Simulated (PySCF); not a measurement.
Positional isomers: propene cyano+silyl. All species are isolated molecules in the gas phase. One relaxed conformer stands for each flexible species; it need not be the lowest. Strings in code marks are SMILES.

The T1 excitation (TDA) from two functionals at the same geometries (B3LYP-D3(BJ)/def2-TZVP), both in PySCF: PBE-D3(BJ)/def2-TZVP and M06-2X/def2-TZVP. Excitations are Tamm–Dancoff values on a coarser integration grid. The basis has no diffuse functions, so Rydberg states are missing or too high.

```csv
species,PBE-D3(BJ)/def2-TZVP (eV),M06-2X/def2-TZVP (eV)
`C(C(C#N)=C)[SiH3]`,3.60,3.99
`C=C([SiH3])CC#N`,4.34,4.69
`C/C(C#N)=C/[SiH3]`,3.60,3.97
`C/C(C#N)=C\[SiH3]`,3.51,3.88
`C/C([SiH3])=C/C#N`,3.57,3.94
`C(/[SiH3])(=C\C#N)C`,3.58,3.95
`C/C=C(\[SiH3])C#N`,3.52,3.89
`[SiH3]C/C=C/C#N`,3.58,3.96
`N#CC/C=C/[SiH3]`,4.33,4.68
`N#CC/C=C\[SiH3]`,4.28,4.62
```

Over these rows, drawn at random from the members with no instability flagged (it was tested for open shells, ions and some series alone), PBE minus M06-2X: mean -0.37 eV, from -0.40 eV to -0.34 eV.
